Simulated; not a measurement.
Task: All-electron calculation, scalar-relativistic Kohn-Sham, exchange-only LDA, spin-polarised, spherical densities, finite nucleus; open shells are filled with parallel spins first (spin-orbit coupling, left out, can overturn this in heavy ions); Fermi nuclear charge, rms radius of each element as measured or else 0.836 A^(1/3) + 0.57 fm. Program: a radial shooting solver on a logarithmic mesh with Libxc functionals. Response by self-consistent Sternheimer equations with the Hartree and adiabatic exchange-only LDA kernel, the relativistic mass of each level held fixed and spin-orbit coupling left out. For heavy and open-shell atoms this level of theory can miss by tens of per cent. Estimate the static dipole polarisabilities of Th+ ([Rn] 6d1 7s2) and Cf ([Rn] 5f10 7s2) and the C6 coefficients of the three pairs.

Result: alpha = 85.97 and 132.2 bohr^3; C6 = 1233 (Th+-Th+), 1527 (Th+-Cf), 1948 (Cf-Cf) hartree bohr^6.

Of two timed runs behind this, the shorter needed 6.4 s of wall time and the longer 7 s, on one thread (processor not recorded).
